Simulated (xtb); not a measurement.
xtb input (GFN2-xTB):

```bash
xtb mol.xyz --gfn 2 --sp --chrg -1 --uhf 0
```
mol.xyz:
```
4

Si    -0.00156189    -0.00141780     0.14555614
H     -1.27922820    -0.21348892    -0.69521090
H      0.84127864    -0.99751856    -0.68009374
H      0.45981600     1.23085671    -0.66248133
```

Output:

```
           -------------------------------------------------
          |                Calculation Setup                |
           -------------------------------------------------

           -------------------------------------------------
          |                 G F N 2 - x T B                 |
           -------------------------------------------------

        Reference                      10.1021/acs.jctc.8b01176
      * Hamiltonian:
        H0-scaling (s, p, d)           1.850000    2.230000    2.230000
        zeta-weighting                 0.500000
      * Dispersion:
        s8                             2.700000
        a1                             0.520000
        a2                             5.000000
        s9                             5.000000
      * Repulsion:
        kExp                           1.500000    1.000000
        rExp                           1.000000
      * Coulomb:
        alpha                          2.000000
        third order                    shell-resolved
        anisotropic                    true
        a3                             3.000000
        a5                             4.000000
        cn-shift                       1.200000
        cn-exp                         4.000000
        max-rad                        5.000000

          ...................................................
          :                      SETUP                      :
          :.................................................:
          :  # basis functions                  13          :
          :  # atomic orbitals                  12          :
          :  # shells                            6          :
          :  # electrons                         8          :
          :  max. iterations                   250          :
          :  Hamiltonian                  GFN2-xTB          :
          :  restarted?                      false          :
          :  GBSA solvation                  false          :
          :  PC potential                    false          :
          :  electronic temp.          300.0000000     K    :
          :  accuracy                    1.0000000          :
          :  -> integral cutoff          0.2500000E+02      :
          :  -> integral neglect         0.1000000E-07      :
          :  -> SCF convergence          0.1000000E-05 Eh   :
          :  -> wf. convergence          0.1000000E-03 e    :
          :  Broyden damping             0.4000000          :
          :  net charge                         -1          :
          :  unpaired electrons                  0          :
          ...................................................

 iter      E             dE          RMSdq      gap      omega  full diag
   1     -3.3310304 -0.333103E+01  0.139E+01    3.63       0.0  T
   2     -3.3556593 -0.246289E-01  0.784E+00    3.64       1.0  T
   3     -3.3564515 -0.792164E-03  0.170E+00    3.70       1.0  T
   4     -3.3570646 -0.613152E-03  0.263E-01    3.75       1.0  T
   5     -3.3570599  0.475113E-05  0.478E-02    3.75       1.0  T
   6     -3.3570675 -0.757536E-05  0.128E-02    3.75       3.9  T
   7     -3.3570675 -0.173494E-07  0.162E-03    3.75      30.8  T
   8     -3.3570675 -0.542394E-08  0.190E-04    3.75     263.1  T
   9     -3.3570675 -0.717293E-11  0.264E-05    3.75    1895.2  T

   *** convergence criteria satisfied after 9 iterations ***

         #    Occupation            Energy/Eh            Energy/eV
      -------------------------------------------------------------
         1        2.0000           -0.3511769              -9.5560
         2        2.0000           -0.1575764              -4.2879
         3        2.0000           -0.1575764              -4.2879
         4        2.0000           -0.0505124              -1.3745 (HOMO)
         5                          0.0873138               2.3759 (LUMO)
         6                          0.0873138               2.3759
         7                          0.2134611               5.8086
         8                          0.2358002               6.4164
         9                          0.2358002               6.4164
       ...                                ...                  ...
        12                          0.8294758              22.5712
      -------------------------------------------------------------
                  HL-Gap            0.1378262 Eh            3.7504 eV
             Fermi-level            0.0184007 Eh            0.5007 eV

 SCC (total)                   0 d,  0 h,  0 min,  0.001 sec
 SCC setup                      ...        0 min,  0.000 sec (  4.952%)
 Dispersion                     ...        0 min,  0.000 sec (  1.191%)
 classical contributions        ...        0 min,  0.000 sec (  0.823%)
 integral evaluation            ...        0 min,  0.000 sec ( 15.051%)
 iterations                     ...        0 min,  0.001 sec ( 58.616%)
 molecular gradient             ...        0 min,  0.000 sec ( 13.376%)
 printout                       ...        0 min,  0.000 sec (  5.487%)

         :::::::::::::::::::::::::::::::::::::::::::::::::::::
         ::                     SUMMARY                     ::
         :::::::::::::::::::::::::::::::::::::::::::::::::::::
         :: total energy              -3.342936549050 Eh    ::
         :: gradient norm              0.029252569065 Eh/a0 ::
         :: HOMO-LUMO gap              3.750440858218 eV    ::
         ::.................................................::
         :: SCC energy                -3.357067462250 Eh    ::
         :: -> isotropic ES            0.131441477418 Eh    ::
         :: -> anisotropic ES         -0.004789782385 Eh    ::
         :: -> anisotropic XC         -0.001952694695 Eh    ::
         :: -> dispersion             -0.003757837974 Eh    ::
         :: repulsion energy           0.014130913200 Eh    ::
         :: add. restraining           0.000000000000 Eh    ::
         :: total charge              -1.000000000000 e     ::
         :::::::::::::::::::::::::::::::::::::::::::::::::::::

           -------------------------------------------------
          |                Property Printout                |
           -------------------------------------------------

    * Orbital Energies and Occupations

         #    Occupation            Energy/Eh            Energy/eV
      -------------------------------------------------------------
         1        2.0000           -0.3511769              -9.5560
         2        2.0000           -0.1575764              -4.2879
         3        2.0000           -0.1575764              -4.2879
         4        2.0000           -0.0505124              -1.3745 (HOMO)
         5                          0.0873138               2.3759 (LUMO)
         6                          0.0873138               2.3759
         7                          0.2134611               5.8086
         8                          0.2358002               6.4164
         9                          0.2358002               6.4164
        10                          0.5441277              14.8065
        11                          0.8294758              22.5712
        12                          0.8294758              22.5712
      -------------------------------------------------------------
                  HL-Gap            0.1378262 Eh            3.7504 eV
             Fermi-level            0.0184007 Eh            0.5007 eV

     #   Z          covCN         q      C6AA      α(0)
     1  14 Si       2.650     0.016   198.270    30.921
     2   1 H        0.883    -0.339    30.689     8.671
     3   1 H        0.883    -0.339    30.689     8.671
     4   1 H        0.883    -0.339    30.689     8.671

 Mol. C6AA /au·bohr⁶  :        922.856222
Note: The following floating-point exceptions are signalling: IEEE_DENORMAL
normal termination of xtb
 Mol. C8AA /au·bohr⁸  :      30705.032524
 Mol. α(0) /au        :         56.934938

Wiberg/Mayer (AO) data.
largest (>0.10) Wiberg bond orders for each atom

 ---------------------------------------------------------------------------
     #   Z sym  total        # sym  WBO       # sym  WBO       # sym  WBO
 ---------------------------------------------------------------------------
     1  14 Si   2.537 --     2 H    0.846     4 H    0.846     3 H    0.846
     2   1 H    0.885 --     1 Si   0.846
     3   1 H    0.885 --     1 Si   0.846
     4   1 H    0.885 --     1 Si   0.846
 ---------------------------------------------------------------------------

Topologies differ in total number of bonds
Writing topology from bond orders to xtbtopo.mol

molecular dipole:
                 x           y           z       tot (Debye)
 q only:       -0.014      -0.013       1.309
   full:       -0.002      -0.002       0.209       0.530
molecular quadrupole (traceless):
                xx          xy          yy          xz          yz          zz
 q only:       -0.709       0.000      -0.709      -0.023      -0.021       1.417
  q+dip:       -0.601       0.000      -0.601      -0.019      -0.018       1.201
   full:        0.673      -0.000       0.673       0.022       0.020      -1.347

           -------------------------------------------------
          | TOTAL ENERGY               -3.342936549050 Eh   |
          | GRADIENT NORM               0.029252569065 Eh/α |
          | HOMO-LUMO GAP               3.750440858218 eV   |
           -------------------------------------------------

------------------------------------------------------------------------
------------------------------------------------------------------------
 total:
 SCF:
```
